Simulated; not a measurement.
A nudged elastic band was laid between two geometries of FH4SbSi (7 atoms, charge 0, multiplicity 1).

Computed with RKS PBE0-D4/def2-SVP.

* movable images: 5
* climbing image: yes
* spring: 5.0 eV/Å²
* optimiser: quadratic models (default)
* start path: IDPP
* force threshold: 0.05 eV/Å
* iteration limit: 49
* end points: relaxed

Initial state:

```xyz
7
Properties=species:S:1:pos:R:3
F -0.557 -2.107 1.137
Sb -1.493 -0.856 -0.036
Si 0.463 0.845 0.071
H -0.836 -1.493 -1.498
H 1.764 0.151 -0.152
H 0.464 1.500 1.412
H 0.256 1.891 -0.980
```

Final state:

```xyz
7
Properties=species:S:1:pos:R:3
F -1.924 -0.894 1.217
Sb -1.233 -1.047 -0.604
Si 0.566 0.769 -0.162
H -0.072 -2.267 -0.230
H 1.552 0.766 -1.289
H 1.268 0.498 1.126
H -0.095 2.107 -0.103
```

**Question.** What changes between the two ends?

**Answer.** No bond is made or broken. The dihedral F1–Sb2–Si3–H5 goes from 47 to 168°. The two ends are copies of one structure, up to a mirror image or an exchange of like atoms.

**Question.** Give the energies along the band, and the barrier.

**Answer.** It converged. The highest image is number 3 of 0 to 6, 0.049 eV above the ends, which have the same energy within 2 meV. A vibrational analysis at the climbing image gives one clearly imaginary mode, 107i cm⁻¹: a first-order saddle point.

```json
{"image": "0", "path coordinate (Å)": "0.00", "energy (eV)": "0.000", "dihedral F1–Sb2–Si3–H5 (°)": "47"}
{"image": "1", "path coordinate (Å)": "0.58", "energy (eV)": "0.013", "dihedral F1–Sb2–Si3–H5 (°)": "67"}
{"image": "2", "path coordinate (Å)": "1.16", "energy (eV)": "0.038", "dihedral F1–Sb2–Si3–H5 (°)": "87"}
{"image": "3", "path coordinate (Å)": "1.74", "energy (eV)": "0.049", "dihedral F1–Sb2–Si3–H5 (°)": "107"}
{"image": "4", "path coordinate (Å)": "2.32", "energy (eV)": "0.038", "dihedral F1–Sb2–Si3–H5 (°)": "128"}
{"image": "5", "path coordinate (Å)": "2.89", "energy (eV)": "0.012", "dihedral F1–Sb2–Si3–H5 (°)": "148"}
{"image": "6", "path coordinate (Å)": "3.47", "energy (eV)": "0.000", "dihedral F1–Sb2–Si3–H5 (°)": "168"}
```

**Question.** What is the geometry of the highest image?

**Answer.** 
```xyz
7
Properties=species:S:1:pos:R:3
F -1.238 -1.587 1.447
Sb -1.448 -0.861 -0.354
Si 0.508 0.842 -0.067
H -0.370 -1.993 -1.081
H 1.720 0.442 -0.845
H 0.826 0.899 1.390
H 0.063 2.190 -0.535
```

**Question.** What are the harmonic wavenumbers there?

**Answer.** 107i, 127, 304, 428, 459, 611, 615, 664, 844, 921, 935, 1934, 2221, 2236, 2251 cm⁻¹.

The run took 2 min on 1 thread of AMD EPYC 7R43 64-Core Processor (Zen 3), with other jobs on the host, peak memory 0.17 GiB.
